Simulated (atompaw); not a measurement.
## Pseudopotential generation for gold: PAW (atompaw), PBE, scalar-relativistic.

gold (Au), PAW, made with atompaw 4.2.0.5 (PBE, scalar-relativistic). Core [Xe] 4f14, reference 5d10 6s1 6p0. Waves: 6s (bound): rc 2.35 bohr; 6s channel at 1.1 Ry: rc 2.30 bohr; 6p (bound, empty): rc 2.35 bohr; 6p channel at 0.85 Ry: rc 1.15 bohr; 5d (bound): rc 2.35 bohr; 5d channel at 0.35 Ry: rc 2.35 bohr. Local part: troulliermartins scheme with l = 3 at 0 Ry, radius 2.05 bohr. Core correction: smooth core density matched at 2.05 bohr. Augmentation charge: gaussian compensation charge, radius 1.95 bohr; PAW radius 2.35 bohr; waves and projectors: custom polynom gramschmidtortho.

All-electron outer shells of the reference configuration (PBE, scalar-relativistic, ld1.x):

```
shell  level (eV)  outermost node (bohr)  outermost maximum (bohr)
   4f      -81.12                      –                      0.37
   5p      -59.78                   0.52                      0.96
   5d       -6.88                   0.56                      1.21
   6s       -5.76                   1.11                      2.32
   6p       -0.77                   1.32                      3.64
```

Q: Is a potential produced?

A: No. atompaw 4.2.0.5 stopped with "atompaw: The overlap operator has at least one negative eigenvalue!": the overlap operator built from these waves and projectors is not positive definite.

Time and hardware: the atompaw run behind this lasted 9.1 s of wall time on one thread (processor not recorded).
